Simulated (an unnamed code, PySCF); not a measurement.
Energy difference 4 R1 + R2 → 2 P1 + 2 P2 + P3, each structure at its B3LYP-D3(BJ)/def2-TZVP stationary point, reached from a drawn start (curvature not checked).
P1: CH4 (SMILES C), charge 0, multiplicity 1.
R1: H2 (SMILES [H][H]), charge 0, multiplicity 1.
P2: HCl (SMILES Cl), charge 0, multiplicity 1.
P3, SiH4 (SMILES [SiH4]) (charge 0, multiplicity 1, Z-matrix in Å and degrees):
```
Si
H 1 1.4803
H 1 1.4803 2 109.47
H 1 1.4803 2 109.47 3 120.00
H 1 1.4803 2 109.47 3 -120.00
```
R2, C2H6Cl2Si (SMILES C[Si](C)(Cl)Cl) (charge 0, multiplicity 1):
| atom | x (Å) | y (Å) | z (Å) |
|---|---|---|---|
| Si | 0.0351 | 0.6180 | 0.0835 |
| C | 1.4432 | -0.5305 | 0.4562 |
| C | -1.4862 | -0.2270 | -0.5585 |
| Cl | 0.6644 | 2.0038 | -1.3188 |
| Cl | -0.4572 | 1.6446 | 1.8117 |
| H | 1.1459 | -1.2582 | 1.2139 |
| H | 2.3054 | 0.0232 | 0.8285 |
| H | 1.7407 | -1.0677 | -0.4465 |
| H | -2.2758 | 0.4977 | -0.7582 |
| H | -1.8551 | -0.9473 | 0.1744 |
| H | -1.2603 | -0.7568 | -1.4860 |

P less R. No zero-point or thermal terms.

Cores are frozen in the correlated methods. CBS: X⁻³ extrapolation of the correlation energy, Hartree–Fock from the larger set.

Run with the unnamed code (Gaussian orbitals); PySCF for the D3/D4 terms. Each number belongs to the level named beside it.

PBE/def2-TZVPP gives 1.142 eV for the reaction energy.

Predict the shift from PBE, with its sign, for: PBE-D3(BJ)/def2-TZVPP, r2SCAN/def2-TZVPP, B3LYP/def2-TZVPP, wB97M-V/def2-TZVPP, B2PLYP/def2-TZVPP, MP2/CBS(cc-pV(T+d)Z, cc-pV(Q+d)Z), MP2/CBS(cc-pV(T+d)Z, cc-pV(Q+d)Z) + ΔCCSD(T)/cc-pV(T+d)Z.

PBE-D3(BJ)/def2-TZVPP 0.185; r2SCAN/def2-TZVPP 0.247; B3LYP/def2-TZVPP -0.259; wB97M-V/def2-TZVPP 0.195; B2PLYP/def2-TZVPP -0.052; MP2/CBS(cc-pV(T+d)Z, cc-pV(Q+d)Z) 0.502; MP2/CBS(cc-pV(T+d)Z, cc-pV(Q+d)Z) + ΔCCSD(T)/cc-pV(T+d)Z 0.172 eV. 5 of 7 lie above PBE; the widest gap is to MP2/CBS(cc-pV(T+d)Z, cc-pV(Q+d)Z).

The unnamed code is a quantum-chemistry and plane-wave program.
